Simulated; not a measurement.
Species: Cm V. Configuration: [Xe] 4f14 5d10 5f6.25 6s1.75 6p6 (fractional occupations, a model configuration).

Calculated with a radial shooting solver on a logarithmic mesh with Libxc functionals: scalar-relativistic Kohn-Sham, PBEsol, spin-unpolarised, spherical densities, point nucleus.

Energy parts (eV):
| part | energy |
|---|---|
| total | -849402.35 |
| kinetic | 1020397.79 |
| electron-nucleus | -2166147.78 |
| Hartree | 309990.20 |
| exchange-correlation | -13642.57 |

Orbitals (lengths in bohr, moments of r in powers of bohr; r(max) is where P^2 peaks):
| orbital | occ. | eigenvalue (eV) | r(max) | <r^4> |
|---|---|---|---|---|
| 1s | 2 | -128985.8 | 0.007488 | 1.548e-07 |
| 2s | 2 | -24553.66 | 0.04512 | 0.00002076 |
| 2p | 6 | -20062.63 | 0.03910 | 0.00001986 |
| 3s | 2 | -6317.158 | 0.1281 | 0.0007313 |
| 3p | 6 | -5084.391 | 0.1321 | 0.0009050 |
| 3d | 10 | -4090.765 | 0.1082 | 0.0007027 |
| 4s | 2 | -1682.331 | 0.2847 | 0.01446 |
| 4p | 6 | -1280.724 | 0.3066 | 0.02058 |
| 4d | 10 | -902.9596 | 0.3092 | 0.02551 |
| 4f | 14 | -511.3034 | 0.2662 | 0.02738 |
| 5s | 2 | -415.0708 | 0.5845 | 0.2453 |
| 5p | 6 | -288.0536 | 0.6520 | 0.4096 |
| 5d | 10 | -161.4282 | 0.7307 | 0.7992 |
| 5f | 6.25 | -45.9830 | 0.9082 | 4.598 |
| 6s | 1.75 | -94.9176 | 1.223 | 5.341 |
| 6p | 6 | -63.2653 | 1.456 | 11.85 |
| 6d | 0 | -34.2281 | 1.927 | 43.88 |
| 7s | 0 | -32.2638 | 2.688 | 112.0 |
| 7p | 0 | -24.1843 | 3.298 | 243.8 |

The highest occupied level is 5f at -45.983 eV. Summed over all electrons, <r^2> = 46.17 bohr^2, which gives a Langevin (diamagnetic) susceptibility term of -36.6 x 10^-6 cm^3/mol.

Cost: the calculation behind this needed 0.31 s on one thread (processor not recorded).
